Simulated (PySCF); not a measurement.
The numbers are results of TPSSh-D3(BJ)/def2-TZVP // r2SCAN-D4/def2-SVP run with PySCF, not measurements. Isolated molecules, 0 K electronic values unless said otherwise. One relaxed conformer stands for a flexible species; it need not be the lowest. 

Reference species: [Zn(OCH3)(N(CH3)2)] (neutral, multiplicity 1).

```yaml
charge on the central atom (Mulliken): 0.35 e
coordination_number: 2
HOMO–LUMO gap: 4.30 eV
```

Changed species: [Zn(OCH3)2] (0 of 2 OCH3 replaced by N(CH3)2; the reference has 1 of 2 OCH3 replaced by N(CH3)2).

### Question
Give the shifts of the charge on the central atom (Mulliken), coordination number and HOMO–LUMO gap.

### Answer
the charge on the central atom (Mulliken) goes up by 0.20 e, to 0.55 e; the coordination number hardly moves; the HOMO–LUMO gap increases by 0.99 eV, to 5.29 eV.
